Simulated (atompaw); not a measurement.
**Scattering properties, PAW (atompaw) potential for Cf (Z = 98)**

atompaw 4.2.0.5 input, output lines left out:

```
Cf 98
GGA-PBE scalarrelativistic loggrid 2001 logderivrange -8 5 326
7 7 6 5 0 0
7 0 0
7 1 0
6 2 0
5 3 9
0 0 0
c
c
c
c
c
v
v
c
c
c
c
v
v
c
c
c
v
c
c
3
3.00 2.90 2.85 2.80
n
n
y
2.1
n
y
0.15
y
0.9
n
custom rrkj gramschmidtortho besselshape
4 0 vpsmatchnc
1.85
3.00
2.65
3.00
3.00
3.00
2.90
2.90
```

The phase is arctan(r·u′/u) with u = r·R(r), unwrapped; energies in Ry, scanned from -8 to 5 Ry. A pole is an energy at which the radial function vanishes at the test radius. The pseudo phase is shifted by a multiple of π to meet the all-electron one at the reference energy, and phase errors are pseudo minus all-electron; the curves can meet again beyond the range given. Levels narrower than the energy grid can be missing from the lists of poles.

For each channel, where are the poles, and over which energies does the pseudopotential scatter like the atom?

```tsv
channel	radius (bohr)	reference energy (Ry)	poles, all-electron	poles, pseudo	unbroken range about the reference energy with phases within 0.05 rad	phase error 1 Ry above the reference energy (rad)
s	3.01	-1.76	-6.20, 0.11	-6.20, -0.70, 0.85	below -1.0	-0.101
p	3.01	-1.24	-3.66, 1.97	-3.66, 0.62, 4.27	below -0.7	-0.096
d	3.01	-1.72	-1.07, 4.65	-1.07, 4.26	below 4.9	-0.004
f	3.01	0.15	-2.38, 1.92	1.88, 3.60	-2.1 to 2.5	-0.000
```

Phases in the s channel:

```
E (Ry)  all-electron   pseudo
 -8.00         1.427    1.426
 -7.52         1.419    1.418
 -7.04         1.409    1.407
 -6.56         1.388    1.386
 -6.08        -1.708   -1.710
 -5.60        -1.748   -1.750
 -5.12        -1.767   -1.771
 -4.64        -1.790   -1.794
 -4.16        -1.819   -1.824
 -3.68        -1.862   -1.868
 -3.20        -1.931   -1.940
 -2.72        -2.069   -2.081
 -2.24        -2.452   -2.467
 -1.76        -3.635   -3.635
 -1.28        -4.345   -4.366
 -0.80        -4.558   -4.645
 -0.32        -4.656   -7.412
  0.16        -4.718   -7.759
  0.64        -4.765   -7.832
  1.12        -4.809   -7.879
  1.60        -4.858   -7.919
  2.08        -4.922   -7.960
  2.56        -5.028   -8.011
  3.04        -5.266   -8.086
  3.52        -6.071   -8.236
  4.00        -7.182   -8.707
  4.48        -7.522  -10.086
  4.96        -7.651  -10.630
```

Time and hardware: the atompaw run behind this took 8.5 s (wall time) on one thread (processor not recorded).
